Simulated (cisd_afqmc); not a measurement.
Input (AFQMC/CISD/aug-cc-pVDZ; cisd_afqmc is a phaseless AFQMC code with CISD trial states that reads the integrals written by the unnamed code):

Unnamed-code input:
```python
import cisd_afqmc

open("ham.yaml", "w").write("""\
crystal:
  periodic: [false, false, false]
  atoms:
    - {symbol: F, position_ang: [-0.00000000, -0.00000000, -1.14968044]}
    - {symbol: H, position_ang: [0.00000000, 0.00000000, 0.00000000]}
    - {symbol: F, position_ang: [0.00000000, 0.00000000, 1.14968044]}
basis:
  gaussian:
    orbitals: aug-cc-pVDZ
total_charge: -1
magnetization: {spin_polarized: false}
correlation: {method: ccsd, electrons: outside_noble_gas, hamiltonian_folder: ham}
""")
rep = cisd_afqmc.dft("ham.yaml")
e_ccsd = rep["correlation"]["coupled_cluster"]["energy"]["hartree"]
out = cisd_afqmc.run("ham", e_ccsd, trial="CISD", walkers=100, populations=8, threads=8, dt=0.005, steps=40, early=24, settle=10, least=32,
    cut=5e-5, rank_cut=2e-4, target=0.0004, seconds=1500, seed=1, memory=17280, gpu=False)
```

Output:

```
orbitals 53, occupied [8], factors 270 of 505, rank of the doubles 171 of 360
E(HF) = -199.525844
E(CCSD) on the cut factors = -199.990919, shift to the whole factors -0.000008
Energy of the trial state on the determinant = -199.991024
  tau behind 7.2 of longer steps, mean of the populations' last blocks
   2.0  -200.00486
   4.0  -200.00349
   6.0  -200.00256
   8.0  -200.00202
  10.0  -200.00240
  12.0  -200.00328
  14.0  -200.00097
  16.0  -200.00319
  18.0  -200.00449
blocks 733 (1 outliers left out), error by blocks joined: 1: 0.00022, 2: 0.00026, 4: 0.00031, 8: 0.00035, 16: 0.00039
E(AFQMC/CISD) = -200.00283 +/- 0.00039
```
